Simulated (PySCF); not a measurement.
Al(F)2(Cl)(NH3) (AlClF2H3N), SMILES N.[F][Al]([F])[Cl] (of its parts, which are bonded in the computed structure), neutral, multiplicity 1.

Geometry: B3LYP-D3(BJ)/def2-SVP.

All values below come from TDDFT-PBE0/def2-SVPD in PySCF.

Vertical excitations. Isolated molecule, no solvent. State labels are in the subgroup Cs.

Computed excitation energies, oscillator strengths and character:
| state | symmetry | energy (eV) | λ (nm) | f | main pairs |
|---|---|---|---|---|---|
| S1 | A" | 7.10 | 175 | 0.022 | HOMO→LUMO 98 % |
| S2 | A' | 7.22 | 172 | 0.060 | HOMO−1→LUMO 98 % |
| S3 | A' | 8.40 | 148 | 0.096 | HOMO−2→LUMO 97 % |
| S4 | A" | 8.48 | 146 | 0.025 | HOMO→LUMO+1 95 % |
| S5 | A' | 8.66 | 143 | 0.021 | HOMO−1→LUMO+1 90 % |
| S6 | A" | 8.91 | 139 | 0.018 | HOMO−3→LUMO 96 % |
| S7 | A' | 9.07 | 137 | 0.087 | HOMO−4→LUMO 94 % |
| S8 | A" | 9.08 | 137 | 0.003 | HOMO−5→LUMO 93 % |
| S9 | A" | 9.19 | 135 | 0.004 | HOMO→LUMO+2 92 % |
| S10 | A' | 9.28 | 134 | 0.036 | HOMO−1→LUMO+2 89 % |
| T1 | A" | 7.00 | 177 | 0 | HOMO→LUMO 95 % |
| T2 | A' | 7.06 | 176 | 0 | HOMO−1→LUMO 95 % |
| T3 | A' | 8.17 | 152 | 0 | HOMO−2→LUMO 63 %, HOMO−1→LUMO+1 27 % |
| T4 | A" | 8.28 | 150 | 0 | HOMO→LUMO+1 90 % |
Triplets are in the Tamm–Dancoff approximation, which puts them higher than full response would, so one can lie above its singlet here.
